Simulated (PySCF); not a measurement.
Isomers of C5H16Si2, one conformer each; single-point electronic energies without zero-point terms and without any empirical dispersion term.

All values: PBE0/pcSseg-1 (PySCF, non-relativistic), each on one gas-phase PBE0-D3(BJ)/def2-SVP geometry that isn't relaxed in the solvent. The solvent is an IEF-PCM continuum (cavity from Bondi-type radii × 1.2). The model holds no explicit solvent molecules, cavitation or dispersion.

```
                    isomer  relative energy, gas (kcal/mol)  dipole (D)
   `CC(C)[Si@H](C)C[SiH3]`                              0.0        1.08
     `[SiH2](CCCCC)[SiH3]`                             14.1        1.06
`CCC[C@@H]([SiH3])C[SiH3]`                             22.1        0.41
   `CCC([SiH3])([SiH3])CC`                             23.6        1.13
```

Problem. How do the relative energies look in acetonitrile (ε = 35.69)?

Solution. 
| isomer | relative energy, solvent (kcal/mol) | E(solvent) − E(gas) (kcal/mol) | dipole in solvent (D) |
| --- | --- | --- | --- |
| `CC(C)[Si@H](C)C[SiH3]` | 0.0 | -1.4 | 1.49 |
| `[SiH2](CCCCC)[SiH3]` | 14.7 | -0.9 | 1.25 |
| `CCC[C@@H]([SiH3])C[SiH3]` | 22.5 | -1.0 | 0.40 |
| `CCC([SiH3])([SiH3])CC` | 24.2 | -0.9 | 1.49 |

The order is unchanged. Conformers: `[CH3:1][CH:2]([CH3:3])[Si@H:4]([CH3:5])[CH2:6][SiH3:7]` with C1–C2–Si4–C5 67°, C2–Si4–C6–Si7 -54°; `[CH3:1][CH2:2][CH2:3][CH2:4][CH2:5][SiH2:6][SiH3:7]` with C1–C2–C3–C4 180°, C2–C3–C4–C5 180°, C3–C4–C5–Si6 180°, C4–C5–Si6–Si7 -56°; `[CH3:1][CH2:2][CH2:3][C@@H:4]([SiH3:5])[CH2:6][SiH3:7]` with C1–C2–C3–C4 176°, C2–C3–C4–Si5 58°, C3–C4–C6–Si7 59°; `[CH3:1][CH2:2][C:3]([SiH3:4])([SiH3:5])[CH2:6][CH3:7]` with C1–C2–C3–Si4 -60°, C2–C3–C6–C7 177°. `CC(C)[Si@H](C)C[SiH3]` gains most from the continuum, while `CCC([SiH3])([SiH3])CC` has the largest gas-phase dipole. The gains span 0.5 kcal/mol, the gas-phase energies 23.6 kcal/mol.

Run times: 8 timed runs behind this (PBE0/pcSseg-1 NMR shielding; inputs of 23 atoms) needed 40 s to 2.3 min of wall time each (median 1.7 min), on one thread of various Arm Neoverse and Intel Xeon processors. The hosts were shared, so the times are rough.
